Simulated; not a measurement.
Species: Fr+. Configuration: [Rn]. Calculated with a radial shooting solver on a logarithmic mesh with Libxc functionals: Dirac Kohn-Sham, BLYP, spin-unpolarised, spherical densities, point nucleus; speed of light set to 685.18 atomic units (5 times the physical value, a model run).

Spin-orbit splittings of the eigenvalues, e(l+1/2) - e(l-1/2), with zeta = 2 splitting/(2l+1) and mean radii in bohr:

shell,occ.,splitting (eV),zeta (eV),<r> j=l-1/2,<r> j=l+1/2
2p,6,88.23,58.82,0.06113,0.06147
3p,6,19.67,13.11,0.1725,0.1731
3d,10,5.361,2.144,0.1504,0.1506
4p,6,4.900,3.267,0.3933,0.3945
4d,10,1.201,0.4804,0.3941,0.3945
4f,14,0.3240,0.09256,0.3899,0.3901
5p,6,1.053,0.7020,0.8817,0.8846
5d,10,0.1992,0.07966,1.022,1.023
6p,6,0.1382,0.09210,2.290,2.300

Time and hardware: the run behind this took 0.21 s of wall time on one thread (processor not recorded).
